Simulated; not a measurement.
Db IV, 102 electrons, occupied as [Rn] 5f14 6d2 (the NIST ground configuration). Method: Dirac Kohn-Sham, XLYP, spin-unpolarised, spherical densities, point nucleus; open shells fill j = l - 1/2 first; computed with a radial shooting solver on a logarithmic mesh with Libxc functionals.

Unscreened Slater integrals over Kohn-Sham orbitals (eV). Large and small components are both included. Empty in this configuration: 6d5/2.

integral          value
F0(6d3/2,6d3/2)  12.097
F2(6d3/2,6d3/2)  6.4581
F0(6d3/2,5f7/2)  15.021
F2(6d3/2,5f7/2)  4.6593
G3(6d3/2,5f7/2)  1.7485
G5(6d3/2,5f7/2)  1.3459
F0(6d3/2,5f5/2)  15.075
F2(6d3/2,5f5/2)  4.5381
G1(6d3/2,5f5/2)  2.0036
G3(6d3/2,5f5/2)  1.6226
F0(6d3/2,6p3/2)  13.763
F2(6d3/2,6p3/2)  6.8909
G1(6d3/2,6p3/2)  8.1189
G3(6d3/2,6p3/2)  5.0666
F0(6d3/2,6d5/2)  11.768
F2(6d3/2,6d5/2)  6.2716
G2(6d3/2,6d5/2)  6.2499
G4(6d3/2,6d5/2)  4.1698
F0(5f7/2,5f7/2)  27.082
F2(5f7/2,5f7/2)  13.546
F4(5f7/2,5f7/2)  8.9077
F6(5f7/2,5f7/2)  6.5683
F0(5f7/2,5f5/2)  27.459
F2(5f7/2,5f5/2)  13.738
F4(5f7/2,5f5/2)  9.0387
G2(5f7/2,5f5/2)  13.707
G4(5f7/2,5f5/2)  9.0221
G6(5f7/2,5f5/2)  6.6557
F0(5f7/2,6p3/2)  19.444
F2(5f7/2,6p3/2)  7.8804
G2(5f7/2,6p3/2)  4.3029
G4(5f7/2,6p3/2)  3.2965
F0(5f7/2,6d5/2)  14.322
F2(5f7/2,6d5/2)  4.1905
F4(5f7/2,6d5/2)  2.0933
G1(5f7/2,6d5/2)  1.7974
G3(5f7/2,6d5/2)  1.4655
G5(5f7/2,6d5/2)  1.1376
F0(5f5/2,5f5/2)  27.852
F2(5f5/2,5f5/2)  13.951
F4(5f5/2,5f5/2)  9.1878
F0(5f5/2,6p3/2)  19.563
F2(5f5/2,6p3/2)  7.7591
G2(5f5/2,6p3/2)  4.0450
G4(5f5/2,6p3/2)  3.1294
F0(5f5/2,6d5/2)  14.368
F2(5f5/2,6d5/2)  4.0751
F4(5f5/2,6d5/2)  2.0034
G1(5f5/2,6d5/2)  1.6254
G3(5f5/2,6d5/2)  1.3557
G5(5f5/2,6d5/2)  1.0603
F0(6p3/2,6p3/2)  16.638
F2(6p3/2,6p3/2)  9.1156
F0(6p3/2,6d5/2)  13.247
F2(6p3/2,6d5/2)  6.4307
G1(6p3/2,6d5/2)  7.2403
G3(6p3/2,6d5/2)  4.5301
F0(6d5/2,6d5/2)  11.471
F2(6d5/2,6d5/2)  6.1334
F4(6d5/2,6d5/2)  4.0906

Time and hardware: the calculation behind this took 0.18 s of wall time on one thread (processor not recorded).
